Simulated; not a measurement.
Reactions of C5H10O, SMILES `C=COCCC`.

Calculated with an electronic-structure code (gas phase, PBE0-D4/def2-TZVP geometries, no zero-point term in ΔE). CCSD(T)/CBS is the MP2 limit (def2-TZVPP, def2-QZVPP) plus CCSD(T) − MP2 in def2-TZVPP, frozen cores. This one scheme is used for every species. For As outer-core shells are correlated without core-valence functions, which leaves a few kJ/mol of doubt a bond. Scalar relativity is left out up to krypton. Each species was taken in one conformer, which may not be the lowest.

```tsv
reaction	HF/CBS(def2) (kcal/mol)	CCSD(T)/CBS(def2) (kcal/mol)
`C=COCCC` + `O[Si](O)(O)S` → `C=CS[Si](O)(O)O` + `CCCO`	4.9	0.5
`C=COCCC` + `OBF` → `CCOBF` + `C=COC`	10.1	13.0
`C=COCCC` + `C=C=CC` → `C=C=C(C)C` + `C=COCC`	-2.1	-2.8
`C=COCCC` + `[SiH3][AsH2]` → `CC[AsH][SiH3]` + `C=COC`	3.6	1.4
`C=COCCC` + `CNB(F)S` → `CN(C)B(F)S` + `C=COCC`	6.7	5.1
`C=COCCC` + H₂ → `C=COCC` + CH₄	-20.6	-16.2
`C=COCCC` + `C1=CN1` → `C=CN1C=C1` + `CCCO`	0.7	-0.5
```

Largest T1 diagnostic: 0.013, for `OBF`.

Wall-clock times of runs on species here: PBE0-D4/def2-TZVP vibrational analysis (14 runs), 0.15 s to 3.4 min each. They ran on 2 to 4 threads of various Arm Neoverse and Intel Xeon processors (where recorded). Some shared hosts; development build.
